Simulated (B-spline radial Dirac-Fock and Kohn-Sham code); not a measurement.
# Kohn-Sham estimates against Dirac-Fock for the levels of Bh⁶⁷⁺

System: Bh⁶⁷⁺, configuration 1s2 2s2 2p6 3s2 3p6 3d10 4s2 4p6 4d4 (predicted ground configuration).

The density-functional columns are spherical, spin-unpolarised Dirac-Kohn-Sham results without Breit or QED terms: −ε is minus the orbital energy of the initial state and ΔSCF the difference of two total energies. The reference in the last column comes from multi-electron Dirac-Fock with separately optimised hole states, Breit and Lamb-shift corrections added in first order. All numbers are from a radial finite-basis atomic code, in eV; a selection of levels is shown. For the 1s level of heavy atoms much of the gap between ΔSCF and the reference is the Breit and QED part, -1276.9 eV here; for other levels the error of the functional can be larger.

| level | LDA −ε | LDA ΔSCF | Dirac-Fock |
| --- | --- | --- | --- |
| K | 173293.8 | 174351.5 | 173050.7 |
| L1 | 37759.5 | 38002.0 | 37970.6 |
| L2 | 36836.5 | 37150.6 | 36933.0 |
| L3 | 28444.2 | 28670.3 | 28638.5 |
| M1 | 12894.1 | 12990.3 | 13052.1 |
| M2 | 12464.0 | 12567.7 | 12585.2 |
| M3 | 10401.3 | 10488.5 | 10526.8 |
| M4 | 9745.4 | 9847.1 | 9837.9 |
| M5 | 9368.3 | 9465.2 | 9466.2 |
| N1 | 6041.4 | 6091.3 | 6108.1 |
| N2 | 5843.6 | 5894.8 | 5884.6 |
| N3 | 5144.2 | 5189.2 | 5191.7 |
| N4,5 | 4771.5 | 4818.2 | 4810.8 |

Values without a named source are computed, but for edge energies of neutral atoms, which are taken from tables.
